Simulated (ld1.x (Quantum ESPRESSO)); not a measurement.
# Scattering properties, TM potential for Ir

ld1.x (Quantum ESPRESSO) 7.5 input, shortened:

```
&input
   title='Ir', zed=77., rel=1, dft='PBESOL', iswitch=3,
   config='[Xe] 4f14 5d7 5f-2 6s1.75 6p0'
 /
 &inputp
   pseudotype=2, tm=.true., lloc=0,
   nlcc=.false.
 /
4
5P  2  1   6.00   0.00  1.45  1.45  0.0
5D  3  2   7.00   0.00  1.70  1.70  0.0
5F  4  3  -2.00   0.40  1.60  1.60  0.0
5S  1  0   2.00   0.00  0.95  0.95  0.0
 &test
   configts(1)='5s2 5p6 5d7 6s1.75 6p0'
 /
```

Occupied shells without a wave of their own: 6s. They enter only through the test configuration that unscreens the potential.

The phase is arctan(r·u′/u) with u = r·R(r), unwrapped; energies in Ry, scanned from -9 to 5 Ry. A pole is an energy at which the radial function vanishes at the test radius. The pseudo phase is shifted by a multiple of π to meet the all-electron one at the reference energy, and phase errors are pseudo minus all-electron; the curves can meet again beyond the range given. Levels narrower than the energy grid can be missing from the lists of poles.

For each channel, where are the poles, and over which energies does the pseudopotential scatter like the atom?

| channel | radius (bohr) | reference energy (Ry) | poles, all-electron | poles, pseudo | unbroken range about the reference energy with phases within 0.05 rad | phase error 1 Ry above the reference energy (rad) |
| --- | --- | --- | --- | --- | --- | --- |
| s | 1.84 | -7.35 | -7.03 | -7.03 | below 0.3 | -0.000 |
| p | 1.84 | -4.17 | -3.42 | -3.42 | below 2.2 | -0.001 |
| d | 1.84 | -0.67 | 1.47 | 1.45 | the whole range | -0.001 |
| f | 1.84 | 0.40 | -4.69 | none | -4.5 to 2.4 | -0.004 |

Phases in the s channel:

```json
{"E (Ry)": "-9.00", "all-electron": "1.293", "pseudo": "1.293"}
{"E (Ry)": "-8.52", "all-electron": "1.239", "pseudo": "1.238"}
{"E (Ry)": "-8.04", "all-electron": "1.079", "pseudo": "1.078"}
{"E (Ry)": "-7.56", "all-electron": "-0.650", "pseudo": "-0.653"}
{"E (Ry)": "-7.08", "all-electron": "-1.552", "pseudo": "-1.552"}
{"E (Ry)": "-6.60", "all-electron": "-1.668", "pseudo": "-1.668"}
{"E (Ry)": "-6.12", "all-electron": "-1.716", "pseudo": "-1.717"}
{"E (Ry)": "-5.64", "all-electron": "-1.747", "pseudo": "-1.748"}
{"E (Ry)": "-5.16", "all-electron": "-1.772", "pseudo": "-1.772"}
{"E (Ry)": "-4.68", "all-electron": "-1.794", "pseudo": "-1.794"}
{"E (Ry)": "-4.20", "all-electron": "-1.816", "pseudo": "-1.817"}
{"E (Ry)": "-3.72", "all-electron": "-1.839", "pseudo": "-1.840"}
{"E (Ry)": "-3.24", "all-electron": "-1.865", "pseudo": "-1.867"}
{"E (Ry)": "-2.76", "all-electron": "-1.895", "pseudo": "-1.898"}
{"E (Ry)": "-2.28", "all-electron": "-1.932", "pseudo": "-1.935"}
{"E (Ry)": "-1.80", "all-electron": "-1.978", "pseudo": "-1.983"}
{"E (Ry)": "-1.32", "all-electron": "-2.037", "pseudo": "-2.045"}
{"E (Ry)": "-0.84", "all-electron": "-2.118", "pseudo": "-2.131"}
{"E (Ry)": "-0.36", "all-electron": "-2.235", "pseudo": "-2.257"}
{"E (Ry)": "0.12", "all-electron": "-2.413", "pseudo": "-2.451"}
{"E (Ry)": "0.60", "all-electron": "-2.693", "pseudo": "-2.761"}
{"E (Ry)": "1.08", "all-electron": "-3.103", "pseudo": "-3.204"}
{"E (Ry)": "1.56", "all-electron": "-3.560", "pseudo": "-3.660"}
{"E (Ry)": "2.04", "all-electron": "-3.915", "pseudo": "-3.991"}
{"E (Ry)": "2.52", "all-electron": "-4.146", "pseudo": "-4.199"}
{"E (Ry)": "3.00", "all-electron": "-4.293", "pseudo": "-4.333"}
{"E (Ry)": "3.48", "all-electron": "-4.392", "pseudo": "-4.424"}
{"E (Ry)": "3.96", "all-electron": "-4.462", "pseudo": "-4.489"}
{"E (Ry)": "4.44", "all-electron": "-4.515", "pseudo": "-4.538"}
{"E (Ry)": "4.92", "all-electron": "-4.556", "pseudo": "-4.576"}
```

The run behind this took 4.4 s of wall time on one thread (processor not recorded).
